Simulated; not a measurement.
Input (CAM-B3LYP/def2-TZVPD):

Input:
```yaml
crystal:
  periodic: [false, false, false]
  atoms:
    - {symbol: Cs, position_ang: [-0.00000000, -0.00000000, -0.33804873]}
    - {symbol: F, position_ang: [0.00000000, 0.00000000, 2.06585338]}
basis:
  gaussian:
    orbitals: def2-TZVPD
hamiltonian:
  xc: {name: CAM-B3LYP}
magnetization: {spin_polarized: true, initial_magnetization: 2}
```

End of the output:

```
integrals: 0.02 GiB planned
506 factors; their error is unknown
integrals: 0.05 GiB planned
222 factors; integrals over basis functions are off by at most 4.8e-5 eV
mean field: 0.24 GiB planned
mean field evaluation 1: about -3260.7552 eV, gradient 8.9e0 eV
mean field evaluation 2: about -3260.8966 eV, gradient 8.4e0 eV
mean field evaluation 4: about -3261.0996 eV, gradient 1.9e-1 eV
mean field evaluation 8: about -3261.1058 eV, gradient 6.6e-3 eV
mean field evaluation 16: about -3261.1058 eV, gradient 5.4e-5 eV
mean field evaluation 32: about -3261.1058 eV, gradient 2.4e-5 eV
mean field -3261.10579038 eV, -119.8434273396 hartree, gradient 2.4e-5 eV, S^2 2.002869; 3 other end points of the search recorded, 0 dependent functions left out
reference -3261.10587968 eV, -119.8434306213 hartree; 10, 8 occupied and 62, 64 virtual orbitals, 506 factors
Total energy: -3261.10587968 eV, -119.8434306213 hartree
```

This state (charge 0, triplet) is run at the relaxed geometry of the species with charge 0 and multiplicity 1, and is a spin state other than that species' own.
